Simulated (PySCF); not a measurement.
Al(H)(OH)2(OH2) (AlH5O3), SMILES O.[OH][AlH][OH] (of its parts, which are bonded in the computed structure), neutral, multiplicity 1.

Geometry: B3LYP-D3(BJ)/def2-SVP. One conformer was computed; it need not be the lowest.

All values below come from B3LYP-D3(BJ)/def2-SVP (PySCF 2.14.0).

Frequencies are harmonic and unscaled.

| mode | ν (cm⁻¹) | IR (km/mol) | Raman (Å⁴/amu) | depolarisation | moving atoms (share of kinetic energy) |
|---|---|---|---|---|---|
| 1 | 53 | 4.5 | 0.4 | 0.75 | O 51 %, H 44 % |
| 2 | 136 | 26.8 | 1.0 | 0.75 | H 72 %, O 24 % |
| 3 | 198 | 167.2 | 0.3 | 0.68 | O 57 %, H 37 % |
| 4 | 248 | 69.9 | 3.8 | 0.74 | H 73 %, O 18 %, Al 9 % |
| 5 | 264 | 54.9 | 0.8 | 0.70 | O 49 %, Al 26 %, H 25 % |
| 6 | 395 | 30.5 | 1.8 | 0.75 | H 95 % |
| 7 | 436 | 26.8 | 0.5 | 0.53 | O 61 %, Al 29 %, H 10 % |
| 8 | 535 | 142.3 | 4.7 | 0.72 | H 91 % |
| 9 | 563 | 269.9 | 3.2 | 0.75 | H 89 %, O 10 % |
| 10 | 645 | 82.7 | 2.1 | 0.38 | H 65 %, O 18 %, Al 17 % |
| 11 | 687 | 47.7 | 8.2 | 0.75 | H 88 %, O 12 % |
| 12 | 689 | 405.1 | 3.2 | 0.27 | H 58 %, O 41 % |
| 13 | 743 | 0.9 | 5.3 | 0.75 | H 63 %, O 35 % |
| 14 | 749 | 219.2 | 6.3 | 0.13 | O 45 %, H 31 %, Al 24 % |
| 15 | 890 | 217.7 | 0.1 | 0.75 | Al 46 %, O 28 %, H 26 % |
| 16 | 1591 | 81.7 | 4.0 | 0.75 | H 93 % |
| 17 | 1938 | 218.1 | 105.1 | 0.12 | H 97 % |
| 18 | 3664 | 59.2 | 64.9 | 0.05 | H 96 % |
| 19 | 3748 | 209.6 | 14.7 | 0.75 | H 93 % |
| 20 | 3942 | 88.3 | 73.1 | 0.75 | H 94 % |
| 21 | 3943 | 42.7 | 140.3 | 0.11 | H 94 % |
